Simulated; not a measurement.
Reactions of `CBB(C)[SiH3]`.

Program: an electronic-structure code. Geometries: PBE0-D4/def2-TZVP. ΔE: electronic, gas phase. CCSD(T)/CBS is the MP2 limit (def2-TZVPP, def2-QZVPP) plus CCSD(T) − MP2 in def2-TZVPP, frozen cores. This one scheme is used for every species, atoms too. Functionals use def2-TZVPP. No spin–orbit coupling; open shells (•) take unrestricted orbitals. Spin–orbit coupling would lower the free atoms: a little for B, C, Si. For Se outer-core shells are correlated without core-valence functions, so the limit isn't a true one: a few kJ/mol of doubt a bond, and 10 to 20 or more in all where bonds break to atoms. Scalar relativity is left out up to krypton. Each species was taken in one conformer, which may not be the lowest.

```csv
reaction,PBE-D4 (kJ/mol)
`CBB(C)[SiH3]` + `[SiH3]C[SeH]` → `[SiH3]C[Se][SiH3]` + `CBBC`,-52
`CBB(C)[SiH3]` + H₂S → `CB([SiH3])BS` + CH₄,-103
`CBB(C)[SiH3]` + H₂O → `CB(O)[SiH3]` + `BC`,-126
`CBB(C)[SiH3]` → 2 B• + 2 C• + 10 H• + Si•,5386
```

**Question.** Give the CCSD(T)/CBS values in the same order. (An estimate is asked.)

**Answer.** The program gave: -66, -101, -137, 5303 kJ/mol.

Largest T1 diagnostic: 0.014, for `CB([SiH3])BS`.

Wall times of runs on species here (3 to 15 atoms): PBE-D4/def2-TZVPP single point (10 runs), 0.2 to 3.7 s each; CCSD(T)/def2-TZVPP single point (10 runs), 0.3 s to 17 min each. They ran on 2 to 4 threads of various AMD EPYC, Arm Neoverse and Intel Xeon processors (where recorded). Some hosts were shared, and the program was a development build.
